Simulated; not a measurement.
`C#C[SiH2]N` + H₂S → `C#C[SiH2]S` + NH₃ at 400 K and 1 bar (ligand exchange at the Si–N bond).

Computed with an electronic-structure code on PBE0-D4/def2-TZVP structures; ΔE is electronic, products minus reactants. CCSD(T)/CBS is the MP2 limit (def2-TZVPP, def2-QZVPP) plus CCSD(T) − MP2 in def2-TZVPP, frozen cores. This one scheme is used for every species. One conformer a species, not always the lowest.

```json
{"species": "`C#C[SiH2]N`", "CCSD(T)/CBS energy (Eh)": "-422.86577", "H − E (kJ/mol)": "192.7", "S (J/(mol·K))": "344.9"}
{"species": "H₂S", "CCSD(T)/CBS energy (Eh)": "-398.97279", "H − E (kJ/mol)": "53.4", "S (J/(mol·K))": "215.9"}
{"species": "`C#C[SiH2]S`", "CCSD(T)/CBS energy (Eh)": "-765.33192", "H − E (kJ/mol)": "149.2", "S (J/(mol·K))": "355.0"}
{"species": "NH₃", "CCSD(T)/CBS energy (Eh)": "-56.50880", "H − E (kJ/mol)": "104.2", "S (J/(mol·K))": "203.1"}
```

H − E and S are ideal-gas, rigid-rotor, harmonic terms from PBE0-D4/def2-TZVP, for one conformer and one mirror image of each species. 1 Eh = 2625.50 kJ/mol, R = 8.31446 J/(mol·K).

Q: By hand: ΔE, ΔH, ΔS and ΔG.

A: ΔE = (-765.33192) + (-56.50880) − (-422.86577) − (-398.97279) = -0.00216 Eh = -5.7 kJ/mol. Δ(H − E) = 149.2 + 104.2 − 192.7 − 53.4 = 7.3, so ΔH = 1.6 kJ/mol. ΔS = 355.0 + 203.1 − 344.9 − 215.9 = -2.7 J/(mol·K). ΔG = 1.6 − 400 × (-2.7)/1000 = 2.7 kJ/mol.

Q: By hand: the equilibrium constant, and the temperature at which ΔG would vanish if ΔH and ΔS stayed fixed.

A: log₁₀ K = −ΔG/(RT ln 10) = -0.4. ΔH and −TΔS have one sign here, so there is no such temperature. One of them is within its doubt of zero, so this could turn.

TΔS isn't small against ΔH here. The sign of ΔG lies within the doubt. A doubt of 5 kJ/mol in ΔE shifts log₁₀ K by 0.7 here. Other conformers and mirror images would add mixing entropy, several J/(mol·K) or more a flexible species. These are equilibria of isolated gas molecules and say nothing of rates. Largest T1 diagnostic: 0.012 (customary marks: 0.02 for closed shells, 0.045 for open ones).

Wall times of runs on species here (3 to 9 atoms): PBE0-D4/def2-TZVPP single point (4 runs), 0.25 to 3.7 s each; CCSD(T)/def2-QZVPP single point (2 runs), 8 to 10 s each; PBE0-D4/def2-TZVP relaxation (4 runs), 0.6 to 31 s each; MP2/def2-QZVPP single point (2 runs), 24 to 26 s each; CCSD(T)/def2-TZVPP single point (4 runs), 0.3 to 66 s each; PBE0-D4/def2-TZVP vibrational analysis (4 runs), 2.9 s to 2.8 min each. They ran on 2 threads of various AMD EPYC, Arm Neoverse and Intel Xeon processors (where recorded). Some hosts were shared, so the times are rough. The program was a development build.
